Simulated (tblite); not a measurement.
Species: C₅H₄ClN.
Numbering: `[Cl:1][c:2]1[cH:3][cH:4][cH:5][n:6][cH:7]1` (hydrogens: H8 on C3; H9 on C4; H10 on C5; H11 on C7)

The geometry is computed with GFN2-xTB (gas phase).

Q: What internal coordinates does the optimisation give?

A: 
```json
{"bond": "Cl1–C2", "length (Å)": "1.726"}
{"bond": "C2–C3", "length (Å)": "1.388"}
{"bond": "C3–C4", "length (Å)": "1.385"}
{"bond": "C4–C5", "length (Å)": "1.387"}
{"bond": "C5–N6", "length (Å)": "1.322"}
{"bond": "N6–C7", "length (Å)": "1.318"}
{"bond": "C2–C7", "length (Å)": "1.390"}
{"bond": "C3–H8", "length (Å)": "1.079"}
{"bond": "C4–H9", "length (Å)": "1.079"}
{"bond": "C5–H10", "length (Å)": "1.081"}
{"bond": "C7–H11", "length (Å)": "1.081"}
```

A selection of angles:
```json
{"angle": "Cl1–C2–C3", "degrees": "120.4"}
{"angle": "Cl1–C2–C7", "degrees": "120.5"}
{"angle": "C3–C2–C7", "degrees": "119.1"}
{"angle": "C2–C3–C4", "degrees": "118.1"}
{"angle": "C2–C3–H8", "degrees": "120.5"}
{"angle": "C4–C3–H8", "degrees": "121.4"}
{"angle": "C3–C4–C5", "degrees": "118.5"}
{"angle": "C3–C4–H9", "degrees": "120.7"}
{"angle": "C5–C4–H9", "degrees": "120.8"}
{"angle": "C4–C5–N6", "degrees": "123.2"}
{"angle": "C4–C5–H10", "degrees": "121.3"}
{"angle": "N6–C5–H10", "degrees": "115.5"}
{"angle": "C5–N6–C7", "degrees": "118.8"}
{"angle": "N6–C7–H11", "degrees": "116.4"}
{"angle": "C2–C7–N6", "degrees": "122.4"}
{"angle": "C2–C7–H11", "degrees": "121.2"}
```

The 7 heavy atoms lie in one plane (0.000 Å rms). N6 (pyridine-type nitrogen) is bent (angle 118.8°). The 6-membered ring C2–C3–C4–C5–N6–C7 has internal angles of 118.1° to 123.2°; it is planar, 0.00 Å rms from its mean plane, widest ring torsion 0°.

Point group: Cs (every atom within 0.08 Å of its image). Its GFN2-xTB frequencies are all real (lowest 171 cm⁻¹).

On one thread of an Arm Neoverse V1 (shared host), this took under 0.1 s of wall time. These figures are those of the optimisation.
